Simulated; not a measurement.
The gradient vanishes at this geometry of AlBH2 (point group C2v).

```xyz
4

Al     0.0000     0.0000    -1.5260
B      0.0000     0.0000     1.0783
H      0.9855     0.0000     0.2239
H     -0.9855     0.0000     0.2239
```
Charge 0, spin multiplicity 1.

Task: Minimum or saddle, according to PBE/def2-TZVP, restricted as run?

Result: First-order saddle, 583i cm⁻¹. Modes (cm⁻¹): 583i, 368, 751, 882, 1946, 1978. The lowest imaginary mode moves mainly H4, H3. Stepping along it and relaxing lowers the energy by 37.1 kcal/mol: the atoms rearrange to a network that is planar, 3 bonds (1 Al with 1 neighbour, 1 B with 3 neighbours), SMILES [BH2][Al] (that point against this one: Al–B 2.26 against 2.60 Å; B–H 1.21 against 1.30 Å; sorted bond angles differing by up to 75°), and the point group is then C2v (minimum).
